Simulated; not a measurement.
Reactions of CH$_{4}$FISn (`[CH3][SnH]([F])[I]`).

Gas-phase electronic energies from the program, PBE0-D4/def2-TZVP geometries. CBS: MP2 limit from def2 TZ/QZ plus the TZ coupled-cluster correction, frozen cores. This one scheme is used for every species, atoms too. For atomizations the MP2-based limit and the directly extrapolated one differ by several kJ/mol either way, and by 10 to 25 for some Ge, Se and Sn compounds, so smaller differences from it don't rank the levels. Open shells (•) are unrestricted, without spin–orbit coupling. Spin–orbit coupling would lower the free atoms: a little for C, F; strongly for I, Sn. def2 core potentials past Kr. For I, Sn outer-core shells are correlated without core-valence functions, so the limit isn't a true one: a few kJ/mol of doubt a bond, and 10 to 20 or more in all where bonds break to atoms. Each species was taken in one conformer, which may not be the lowest.

(1) Order these by ΔE at CCSD(T)/CBS, lowest first. (Estimate.)
A. `[CH3][SnH]([F])[I]` + HCl → `[CH3][SnH]([F])[Cl]` + HI
B. `[CH3][SnH]([F])[I]` → `[CH2]` (triplet) + `[F][SnH2][I]`
C. `[CH3][SnH]([F])[I]` + `COCO` → `COCOC` + `[F][SnH2][I]`
D. `[CH3][SnH]([F])[I]` + H₂ → `[CH3][SnH2][I]` + H–F
E. `[CH3][SnH]([F])[I]` → C• + F• + 4 H• + I• + Sn•
F. `[CH3][SnH]([F])[I]` + CH₃SH → `C[S][SnH]([CH3])[F]` + HI
G. `[CH3][SnH]([F])[I]` + H₂ → `[CH3][SnH2][F]` + HI
H. `[CH3][SnH]([F])[I]` + `CC(Cl)CF` → `[F][SnH]([F])[I]` + `CCC(C)Cl`

Largest T1 diagnostic: 0.013, for `[CH3][SnH2][F]`.

## Answers

(1) H (-97.3 kJ/mol), A (+23.2 kJ/mol), D (+43.0 kJ/mol), F (+54.3 kJ/mol), C (+89.6 kJ/mol), G (+108.1 kJ/mol), B (+482.3 kJ/mol), E (+2535.1 kJ/mol).

Wall times of runs on species here (2 to 14 atoms): PBE0-D4/def2-TZVP relaxation (17 runs), 0.15 to 34 s each on 2 to 4 threads, plus one NVIDIA H100 GPU for one of the runs; PBE0-D4/def2-TZVP vibrational analysis (16 runs), 0.15 s to 3.9 min each on 2 to 4 threads, plus one NVIDIA H100 GPU for one of the runs. They ran on various AMD EPYC, Arm Neoverse and Intel Xeon processors (where recorded). Some hosts and some GPUs were shared, and the program was a development build.
